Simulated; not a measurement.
Reactions of `C[SiH](S)O[SiH3]`.

Computed with an electronic-structure code on PBE0-D4/def2-TZVP structures; ΔE is electronic, products minus reactants. CCSD(T)/CBS is the MP2 limit (def2-TZVPP, def2-QZVPP) plus CCSD(T) − MP2 in def2-TZVPP, frozen cores. This one scheme is used for every species. Each species was taken in one conformer, which may not be the lowest.

Question: Order these by ΔE at CCSD(T)/CBS, lowest first. (An estimate is asked.)
A. `C[SiH](S)O[SiH3]` → `CO[SiH2]S[SiH3]`
B. `C[SiH](S)O[SiH3]` + NH₃ → `C[SiH](N)O[SiH3]` + H₂S
C. `C[SiH](S)O[SiH3]` + H₂ → `[SiH3]O[SiH2]S` + CH₄
D. `C[SiH](S)O[SiH3]` + `CC#C[SiH3]` → `C[SiH](C)O[SiH3]` + `[SiH3]C#CS`
E. `C[SiH](S)O[SiH3]` + `BN[SiH3]` → `BN([SiH3])[SiH3]` + `C[SiH](O)S`
F. `C[SiH](S)O[SiH3]` + HCl → `[SiH3]O[SiH](S)Cl` + CH₄
G. `C[SiH](S)O[SiH3]` → `CO[SiH3]` + `[SiH]S`
H. `C[SiH](S)O[SiH3]` + CH₃SH → `CS[SiH](C)S` + `O[SiH3]`

Answer: F (-100.5 kJ/mol), C (-15.0 kJ/mol), B (+5.2 kJ/mol), H (+54.6 kJ/mol), E (+62.7 kJ/mol), D (+88.2 kJ/mol), A (+148.9 kJ/mol), G (+389.5 kJ/mol).

Largest T1 diagnostic: 0.016, for `[SiH]S`.

Wall times of runs on species here: PBE0-D4/def2-TZVP vibrational analysis (17 runs), 0.15 s to 4 min each. They ran on 2 to 4 threads of various AMD EPYC, Arm Neoverse and Intel Xeon processors (where recorded). Some shared hosts; development build.
